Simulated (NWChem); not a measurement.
System: Al$_{2}$N$_{2}$H$_{4}$Cl$_{4}$; SMILES of its parts [NH2][Al]([Cl])[Cl].[NH2][Al]([Cl])[Cl]

```xyz
12

Al     1.3974     0.0000     0.0302
Al    -1.3974     0.0000     0.0302
N      0.0000     1.3508     0.0304
H      0.0000     1.9612    -0.7898
H      0.0000     1.9611     0.8506
Cl     2.4397     0.0000     1.8654
Cl     2.4383     0.0000    -1.8059
N      0.0000    -1.3508     0.0304
H      0.0000    -1.9612    -0.7898
H      0.0000    -1.9611     0.8506
Cl    -2.4397     0.0000     1.8654
Cl    -2.4383     0.0000    -1.8059
```
Atoms are numbered in this order, from 1.

Computed with NWChem. Structure relaxed at the PBE0/def2-SVP level. Not confirmed as a minimum by frequencies. Atomic charges in e: unrestrained fits to the electrostatic potential beside Mulliken populations; buried atoms are poorly determined by the fit.

Task: What does the run give for B3LYP/def2-SVP? Quantities: ESP Al1; Mulliken Al1; ESP Al2; Mulliken Al2; ESP N3; Mulliken N3; ESP Cl6; Mulliken Cl6; ESP Cl7; Mulliken Cl7; relative RMS misfit of the potential (%).

Result: 
| Item | Result |
|---|---|
| ESP Al1 | 0.44 |
| Mulliken Al1 | 0.69 |
| ESP Al2 | 0.44 |
| Mulliken Al2 | 0.69 |
| ESP N3 | -0.30 |
| Mulliken N3 | -0.46 |
| ESP Cl6 | -0.27 |
| Mulliken Cl6 | -0.29 |
| ESP Cl7 | -0.27 |
| Mulliken Cl7 | -0.29 |
| relative RMS misfit of the potential (%) | 19 |
